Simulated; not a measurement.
Isolated molecules relaxed with PBE0-D4/def2-TZVP; ΔE leaves out vibrations. CBS: MP2 limit from def2 TZ/QZ plus the TZ coupled-cluster correction, frozen cores. Double bonds are as drawn, so ΔE can hold a change between cis and trans. Functionals use def2-TZVPP. Elements past krypton have def2 core potentials. For I outer-core shells are correlated without core-valence functions, which leaves a few kJ/mol of doubt a bond. One conformer a species, not always the lowest. Close contacts that the SMILES don't draw, and that count in the energies: I···B 2.50 Å in `BCI`.

`CB/C=C/[SiH3]` + `BCI` → `BCBC` + `[SiH3]/C=C/I`  (redistribution)

`CB/C=C/[SiH3]`:

Cartesian coordinates in Å:
```
C -0.276 0.341 2.386
B 0.912 -0.033 1.452
C 0.776 -0.313 -0.069
C -0.301 0.038 -0.792
Si -0.447 -0.186 -2.638
H -0.370 -0.447 3.146
H -0.047 1.248 2.958
H -1.250 0.461 1.908
H 2.008 -0.114 1.942
H 1.615 -0.759 -0.605
H -1.140 0.497 -0.267
H 0.778 -0.851 -3.152
H -0.616 1.132 -3.308
H -1.640 -1.014 -2.962
```

`BCI`:

```xyz
7

B     0.073    0.861   -0.085
C    -0.425   -0.604   -0.138
I     1.453   -0.974    0.910
H     0.717    1.294   -0.993
H    -0.250    1.556    0.832
H    -0.364   -1.180   -1.057
H    -1.205   -0.952    0.531
```

`BCBC`:

```xyz
12

B    -0.972   -0.444   -1.428
C    -0.079    0.721   -0.934
B     0.851    0.142    0.188
C     0.339   -0.213    1.615
H    -1.833   -0.881   -0.720
H    -0.800   -0.951   -2.498
H     0.480    1.208   -1.732
H    -0.746    1.421   -0.408
H     2.010   -0.052   -0.067
H    -0.723   -0.032    1.791
H     0.919    0.347    2.359
H     0.555   -1.266    1.834
```

`[SiH3]/C=C/I`:

```xyz
9

Si    0.243    0.050   -1.369
C    -0.432    0.371    0.338
C     0.009   -0.312    1.383
I    -0.668   -0.042    3.336
H     1.268   -1.022   -1.281
H    -0.849   -0.376   -2.285
H     0.856    1.285   -1.924
H    -1.198    1.129    0.479
H     0.770   -1.082    1.324
```

```
         level  ΔE (eV)
          PBE0     0.18
MP2/def2-QZVPP     0.19
```

(1) What does CCSD(T)/CBS give? (An estimate is asked.)

Largest T1 diagnostic among the species: 0.011.

Results:

(1) Computed: +0.21 eV. The listed levels differ from it by -0.03, -0.02 eV.

In def2-TZVPP, CCSD(T) changes the Hartree–Fock value by +0.09 eV (the triples alone add +0.03 eV) and MP2 changes it by +0.07 eV.

CCSD(T)/CBS has its own doubt, a few kJ/mol and more with outer-core shells, so smaller differences from it don't rank the levels.

Wall-clock times of runs on species here (7 to 14 atoms): PBE0-D4/def2-TZVPP single point (4 runs), 1.5 to 6 s each on 2 to 4 threads; MP2/def2-QZVPP single point (4 runs), 9.5 to 55 s each on 2 to 4 threads; PBE0-D4/def2-TZVP relaxation (4 runs), 9.5 to 87 s each on 2 to 4 threads; PBE0-D4/def2-TZVP vibrational analysis (2 runs), 66 s to 3.3 min each on 2 threads; CCSD(T)/def2-TZVPP single point (4 runs), 34 s to 8.6 min each on 2 to 4 threads. They ran on various Arm Neoverse and Intel Xeon processors. The hosts were shared, and the program was a development build.
